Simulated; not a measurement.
`C[NH][GaH][SH]` + `[OH][AlH][OH]` → `[OH][GaH][SH]` + `C[NH][AlH][OH]`  (redistribution)

Computed with an electronic-structure code on PBE0-D4/def2-TZVP structures; ΔE is electronic, products minus reactants. CBS: MP2 limit from def2 TZ/QZ plus the TZ coupled-cluster correction, frozen cores. This one scheme is used for every species. Functionals use def2-TZVPP. HSE06 is defined as in plane-wave codes. For Ga outer-core shells are correlated without core-valence functions, which leaves a few kJ/mol of doubt a bond. Scalar relativity is left out up to krypton. Each species was taken in one conformer, which may not be the lowest.

`C[NH][GaH][SH]`:

```xyz
10

C    -0.569   -1.491   -0.399
N    -0.304   -0.231    0.256
Ga    0.820    1.068   -0.318
S     1.010    2.890    0.910
H    -1.623   -1.600   -0.682
H    -0.300   -2.351    0.226
H     0.019   -1.565   -1.317
H    -0.819   -0.109    1.112
H     1.627    0.908   -1.636
H     0.140    2.480    1.848
```

`[OH][AlH][OH]`:

```xyz
6

O    -0.916    0.660    1.001
Al    0.488    0.011    0.317
O     0.563   -0.669   -1.230
H    -1.778    0.705    0.595
H     1.801    0.042    1.168
H    -0.158   -0.751   -1.851
```

`[OH][GaH][SH]`:

```xyz
6

O    -0.589    0.669    1.084
Ga    0.561   -0.206    0.036
S    -0.277   -0.670   -1.932
H    -0.244    0.882    1.953
H     1.998   -0.590    0.488
H    -1.450   -0.086   -1.629
```

`C[NH][AlH][OH]`:

Cartesian coordinates in Å:
```
C -0.656 0.859 -0.927
N 0.468 -0.013 -0.670
Al 0.873 -0.939 0.781
O -0.105 -0.906 2.166
H -1.270 0.515 -1.769
H -1.311 0.896 -0.052
H -0.350 1.890 -1.139
H 1.089 -0.071 -1.463
H 2.172 -1.826 0.806
H -0.911 -0.406 2.268
```

```csv
level,ΔE (kJ/mol),difference from CCSD(T)/CBS
BLYP-D4,28.9,-5.1
r2SCAN-D4,28.4,-5.6
B97M-V,25.2,-8.8
r2SCANh-D4,29.0,-5.0
r2SCAN0-D4,29.8,-4.2
HSE06-D4,28.9,-5.1
BHLYP-D4,31.3,-2.7
r2SCAN0,29.5,-4.5
RPA@PBE/def2-TZVPP,29.9,-4.1
MP2/def2-SVP,28.7,-5.3
CCSD/def2-SVP,27.3,-6.7
MP2/def2-TZVPP,33.3,-0.7
CCSD(T)/def2-TZVPP,31.4,-2.6
HF/def2-QZVPP,28.8,-5.2
HF/CBS(def2),28.8,-5.2
MP2/CBS(def2),35.9,1.9
CCSD(T)/CBS,34.0,0
```

Largest T1 diagnostic among the species: 0.014.

At CCSD(T), def2-SVP lies −6.8 kJ/mol from the extrapolated value and def2-TZVPP −2.6 kJ/mol. Leaving LDA and LC-ωPBE aside and taking each functional with its dispersion term where it has one, the values spread over 6.1 kJ/mol, from B97M-V to BHLYP-D4. LDA lies +4.2 kJ/mol from PBE without D4.

CCSD(T)/CBS has its own doubt, a few kJ/mol and more with outer-core shells, so smaller differences from it don't rank the levels.

Wall times of runs on species here (6 to 10 atoms): BLYP-D4/def2-TZVPP single point (4 runs), 0.4 to 2.4 s each; BHLYP-D4/def2-TZVPP single point (4 runs), 0.45 to 3.9 s each; r2SCAN-D4/def2-TZVPP single point (4 runs), 0.75 to 5 s each; B97M-V/def2-TZVPP single point (4 runs), 1.1 to 11 s each; MP2/def2-QZVPP single point (3 runs), 10 to 22 s each; PBE0-D4/def2-TZVP vibrational analysis (4 runs), 11 s to 2.7 min each. They ran on 2 to 4 threads of various Arm Neoverse and Intel Xeon processors (where recorded). Some hosts were shared, and the program was a development build.
